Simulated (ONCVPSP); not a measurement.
## Logarithmic derivatives: Si (Z = 14), ONCV

```json
{
  "Element": "silicon",
  "Generator": "ONCVPSP 4.0.1",
  "Type": "optimised norm-conserving Vanderbilt (ONCV)",
  "Functional": "PBE",
  "Relativity": "scalar-relativistic",
  "Frozen core": "[Ne]",
  "Valence charge": "4",
  "Reference configuration": "3s1 3p3",
  "Partial waves": "3s: rc 1.55 bohr, ncon 4, nbas 7, qcut 4.9 1/bohr, 2 projectors, debl 1.8 Ha; 3p: rc 1.50 bohr, ncon 4, nbas 9, qcut 5.1 1/bohr, local; d scattering state at 0.04 Ha: rc 1.60 bohr, ncon 3, nbas 6, qcut 5.7 1/bohr, 2 projectors, debl 1.6 Ha",
  "Local potential": "the p channel",
  "Core correction": "polynomial model core, fcfact 0.45"
}
```

The phase is arctan(r·R′/R) of the radial function R(r), unwrapped; energies in Ha, scanned from -2 to 5 Ha. A pole is an energy at which the radial function vanishes at the test radius. The pseudo phase is shifted by a multiple of π to meet the all-electron one at the reference energy, and phase errors are pseudo minus all-electron; the curves can meet again beyond the range given. Levels narrower than the energy grid can be missing from the lists of poles.

```tsv
channel	radius (bohr)	reference energy (Ha)	poles, all-electron	poles, pseudo	unbroken range about the reference energy with phases within 0.05 rad	phase error 1 Ha above the reference energy (rad)
s	1.58	-0.42	2.96	2.93	below 4.7	-0.000
p	1.52	-0.17	3.73	3.05	below 2.5	-0.026
d	1.63	0.04	2.82	2.82	below 4.9	-0.000
```

Phases in the s channel:

```
E (Ha)  all-electron  pseudo
 -1.98         0.914   0.909
 -1.80         0.842   0.838
 -1.62         0.752   0.749
 -1.44         0.639   0.636
 -1.26         0.496   0.493
 -1.08         0.316   0.315
 -0.90         0.101   0.100
 -0.72        -0.138  -0.139
 -0.54        -0.377  -0.377
 -0.36        -0.592  -0.592
 -0.18        -0.770  -0.770
  0.00        -0.913  -0.913
  0.18        -1.026  -1.026
  0.36        -1.116  -1.116
  0.54        -1.188  -1.188
  0.72        -1.247  -1.247
  0.90        -1.296  -1.296
  1.08        -1.337  -1.337
  1.26        -1.373  -1.373
  1.44        -1.403  -1.403
  1.62        -1.431  -1.431
  1.80        -1.455  -1.455
  1.98        -1.477  -1.477
  2.16        -1.497  -1.497
  2.34        -1.515  -1.516
  2.52        -1.532  -1.534
  2.70        -1.549  -1.550
  2.88        -1.564  -1.567
  3.06        -1.579  -1.583
  3.24        -1.594  -1.599
  3.42        -1.608  -1.615
  3.60        -1.622  -1.631
  3.78        -1.637  -1.648
  3.96        -1.651  -1.667
  4.14        -1.667  -1.687
  4.32        -1.682  -1.710
  4.50        -1.699  -1.736
  4.68        -1.717  -1.768
  4.86        -1.736  -1.806
```

The ONCVPSP run behind this took 2 s (wall time) on one thread (processor not recorded).
